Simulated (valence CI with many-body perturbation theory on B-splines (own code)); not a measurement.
## Fr73+: electric-dipole lines

Computed by relativistic CI+MBPT: four valence electrons over a frozen Dirac-Fock core [Ne], a basis of 11 s, 11 p, 9 d, 7 f, 5 g, 2 h, 1 i functions for each j, with the one-electron correlation potential Σ1 (screened to all orders), the two-electron term Σ2, the three-electron term Σ3, Breit, model QED; selected single and double excitations, second order for the rest (own B-spline code, finite nucleus).

No measured spectrum was set against this ion. As an estimate, large intervals hold to a few tenths of a per cent, small ones and those within an open d or f shell to about a per cent.

Lines 151 to 200 of 263 in falling wavelength, among levels below 174.50 Ry, chosen from the strongest by gf and those to the six lowest levels. Wavelengths and rates use the calculated energies. Electric multipoles are in the length gauge, E1 and E2 with the static RPA response of the core. Weak lines are less certain than strong ones. Lines between different terms over intervals too small for the method are left out, as are lines whose strength nearly cancels. The highest levels of a list are the least certain.

Levels are named by their leading jj configuration (3d3/2^4 stands for four electrons in 3d with j = 3/2), which in mixed levels can hold well under half, so a name can repeat and another be missing. Letters in brackets count levels of one name in rising energy.

| λ vac (nm) | Upper | Lower | A (s⁻¹) | S (a.u.) with core polarisation | S without |
| --- | --- | --- | --- | --- | --- |
| 1.194 | (3s 3p1/2 3p3/2 3d5/2) J=3 [d] | (3s^2 3p1/2 3d5/2) J=3 | 4.09e+12 | 2.41e-02 | 2.44e-02 |
| 1.194 | (3s 3p1/2 3p3/2 3d3/2) J=1 [b] | (3s^2 3p1/2 3d3/2) J=2 | 1.09e+12 | 2.74e-03 | 2.77e-03 |
| 1.194 | (3s 3p1/2 3p3/2 3d5/2) J=2 [c] | (3s^2 3p1/2 3d5/2) J=3 | 5.34e+11 | 2.24e-03 | 2.27e-03 |
| 1.193 | (3s 3p1/2 3p3/2^2) J=1 [a] | (3s^2 3p1/2 3p3/2) J=1 | 4.03e+12 | 1.01e-02 | 1.03e-02 |
| 1.193 | (3s 3p1/2 3p3/2 3d5/2) J=1 [c] | (3s^2 3p1/2 3d5/2) J=2 | 1.49e+12 | 3.75e-03 | 3.80e-03 |
| 1.192 | (3s 3p1/2 3p3/2 3d3/2) J=2 [b] | (3s 3p1/2^2 3p3/2) J=1 | 3.39e+11 | 1.42e-03 | 1.44e-03 |
| 1.192 | (3s 3p1/2 3p3/2 3d5/2) J=3 [d] | (3s^2 3p1/2 3d5/2) J=2 | 1.94e+12 | 1.13e-02 | 1.15e-02 |
| 1.191 | (3s 3p1/2 3p3/2 3d5/2) J=2 [c] | (3s^2 3p1/2 3d5/2) J=2 | 1.71e+12 | 7.13e-03 | 7.21e-03 |
| 1.191 | (3p1/2^2 3p3/2 3d3/2) J=1 | (3s 3p1/2^2 3d3/2) J=1 | 2.16e+12 | 5.39e-03 | 5.46e-03 |
| 1.190 | (3s 3p1/2 3d3/2^2) J=2 | (3s 3p1/2^2 3d3/2) J=1 | 4.31e+12 | 1.79e-02 | 1.81e-02 |
| 1.189 | (3s 3p1/2 3p3/2 3d3/2) J=3 [c] | (3s^2 3p1/2 3d3/2) J=2 | 9.31e+12 | 5.41e-02 | 5.48e-02 |
| 1.188 | (3s 3p1/2 3p3/2^2) J=1 [b] | (3s^2 3p1/2 3p3/2) J=2 | 1.05e+13 | 2.61e-02 | 2.64e-02 |
| 1.188 | (3s 3p1/2 3p3/2 3d3/2) J=2 [c] | (3s^2 3p1/2 3d3/2) J=2 | 1.30e+12 | 5.38e-03 | 5.45e-03 |
| 1.187 | (3s 3p1/2 3p3/2 3d3/2) J=1 [c] | (3s^2 3p1/2 3d3/2) J=2 | 1.10e+13 | 2.74e-02 | 2.77e-02 |
| 1.185 | (3p1/2^2 3p3/2^2) J=2 | (3s 3p1/2^2 3p3/2) J=2 | 1.22e+12 | 5.02e-03 | 5.08e-03 |
| 1.181 | (3s 3p1/2 3p3/2 3d5/2) J=2 [d] | (3s^2 3p1/2 3d5/2) J=3 | 8.71e+12 | 3.54e-02 | 3.58e-02 |
| 1.179 | (3s 3p1/2 3d3/2^2) J=3 | (3s 3p1/2^2 3d3/2) J=2 | 7.25e+12 | 4.11e-02 | 4.16e-02 |
| 1.178 | (3s 3p1/2 3p3/2 3d5/2) J=2 [d] | (3s^2 3p1/2 3d5/2) J=2 | 2.14e+12 | 8.65e-03 | 8.76e-03 |
| 1.176 | (3s 3p1/2 3p3/2^2) J=1 [b] | (3s^2 3p1/2 3p3/2) J=1 | 3.05e+12 | 7.35e-03 | 7.44e-03 |
| 1.175 | (3s 3p1/2 3p3/2 3d3/2) J=1 [b] | (3s 3p1/2^2 3p3/2) J=1 | 4.10e+11 | 9.84e-04 | 9.97e-04 |
| 1.168 | (3s 3p1/2 3p3/2 3d3/2) J=2 [c] | (3s 3p1/2^2 3p3/2) J=1 | 5.79e+11 | 2.28e-03 | 2.31e-03 |
| 1.168 | (3s 3p1/2 3p3/2 3d3/2) J=1 [c] | (3s 3p1/2^2 3p3/2) J=1 | 2.05e+11 | 4.83e-04 | 4.89e-04 |
| 1.160 | (3s^2 3d3/2^2) J=2 | (3s^2 3p1/2 3d3/2) J=1 | 1.97e+13 | 7.57e-02 | 7.67e-02 |
| 1.158 | (3s 3p1/2 3p3/2 3d3/2) J=2 [b] | (3s 3p1/2^2 3p3/2) J=2 | 1.22e+12 | 4.69e-03 | 4.75e-03 |
| 1.152 | (3s 3p1/2 3p3/2 3d3/2) J=2 [d] | (3s^2 3p1/2 3d3/2) J=2 | 5.42e+12 | 2.05e-02 | 2.07e-02 |
| 1.150 | (3s 3p1/2 3p3/2 3d3/2) J=1 [d] | (3s^2 3p1/2 3d3/2) J=2 | 2.83e+11 | 6.38e-04 | 6.46e-04 |
| 1.147 | (3s^2 3p3/2 3d3/2) J=3 | (3s^2 3p1/2 3p3/2) J=2 | 8.83e+12 | 4.61e-02 | 4.67e-02 |
| 1.147 | (3s 3p1/2 3p3/2 3d3/2) J=3 [b] | (3s 3p1/2^2 3p3/2) J=2 | 7.98e+12 | 4.16e-02 | 4.21e-02 |
| 1.142 | (3s^2 3d3/2 3d5/2) J=3 | (3s^2 3p1/2 3d5/2) J=3 | 1.07e+13 | 5.51e-02 | 5.58e-02 |
| 1.141 | (3s 3p1/2 3p3/2 3d3/2) J=1 [b] | (3s 3p1/2^2 3p3/2) J=2 | 8.66e+12 | 1.91e-02 | 1.93e-02 |
| 1.139 | (3s^2 3d3/2 3d5/2) J=3 | (3s^2 3p1/2 3d5/2) J=2 | 5.83e+12 | 2.98e-02 | 3.02e-02 |
| 1.138 | (3s 3p1/2 3d3/2^2) J=1 | (3s 3p1/2^2 3d3/2) J=2 | 4.93e+12 | 1.08e-02 | 1.09e-02 |
| 1.137 | (3s^2 3p3/2 3d3/2) J=1 | (3s^2 3p1/2 3p3/2) J=2 | 1.31e+12 | 2.86e-03 | 2.90e-03 |
| 1.137 | (3s 3p1/2 3p3/2 3d3/2) J=3 [c] | (3s 3p1/2^2 3p3/2) J=2 | 1.28e+12 | 6.47e-03 | 6.55e-03 |
| 1.136 | (3s^2 3p3/2 3d3/2) J=2 | (3s^2 3p1/2 3p3/2) J=2 | 1.58e+13 | 5.70e-02 | 5.77e-02 |
| 1.135 | (3s 3p1/2 3p3/2 3d3/2) J=2 [c] | (3s 3p1/2^2 3p3/2) J=2 | 1.32e+13 | 4.77e-02 | 4.83e-02 |
| 1.135 | (3s 3p1/2 3p3/2 3d3/2) J=1 [c] | (3s 3p1/2^2 3p3/2) J=2 | 8.23e+11 | 1.78e-03 | 1.81e-03 |
| 1.134 | (3s 3p1/2 3p3/2 3d3/2) J=2 [d] | (3s 3p1/2^2 3p3/2) J=1 | 5.18e+12 | 1.86e-02 | 1.89e-02 |
| 1.132 | (3s 3p1/2 3p3/2 3d3/2) J=1 [d] | (3s 3p1/2^2 3p3/2) J=1 | 1.87e+13 | 4.01e-02 | 4.06e-02 |
| 1.130 | (3s 3p1/2 3d3/2^2) J=0 | (3s 3p1/2^2 3d3/2) J=1 | 1.45e+13 | 1.03e-02 | 1.05e-02 |
| 1.130 | (3s^2 3d3/2 3d5/2) J=4 | (3s^2 3p1/2 3d5/2) J=3 | 1.30e+13 | 8.31e-02 | 8.42e-02 |
| 1.129 | (3s^2 3d3/2 3d5/2) J=2 | (3s^2 3p1/2 3d5/2) J=3 | 3.93e+12 | 1.40e-02 | 1.41e-02 |
| 1.128 | (3s 3p1/2 3d3/2^2) J=1 | (3s 3p1/2^2 3d3/2) J=1 | 1.00e+13 | 2.13e-02 | 2.16e-02 |
| 1.127 | (3s 3p1/2 3p3/2 3d3/2) J=0 [b] | (3s 3p1/2^2 3p3/2) J=1 | 1.20e+13 | 8.46e-03 | 8.57e-03 |
| 1.127 | (3s^2 3d3/2^2) J=0 | (3s^2 3p1/2 3d3/2) J=1 | 3.17e+13 | 2.24e-02 | 2.27e-02 |
| 1.126 | (3s^2 3d3/2 3d5/2) J=2 | (3s^2 3p1/2 3d5/2) J=2 | 1.29e+13 | 4.56e-02 | 4.62e-02 |
| 1.126 | (3s^2 3p3/2 3d3/2) J=1 | (3s^2 3p1/2 3p3/2) J=1 | 1.60e+13 | 3.37e-02 | 3.42e-02 |
| 1.125 | (3s^2 3p3/2 3d3/2) J=2 | (3s^2 3p1/2 3p3/2) J=1 | 5.86e+12 | 2.06e-02 | 2.09e-02 |
| 1.125 | (3s^2 3p3/2 3d3/2) J=0 | (3s^2 3p1/2 3p3/2) J=1 | 1.39e+13 | 9.74e-03 | 9.86e-03 |
| 1.123 | (3s^2 3p1/2 3d3/2) J=1 | (3s^2 3p1/2^2) J=0 | 1.99e+13 | 4.17e-02 | 4.22e-02 |

Timing: the calculation behind this took 3.2 min of wall time on one thread of Arm Neoverse V2. The host was shared with other jobs, which can slow a run.
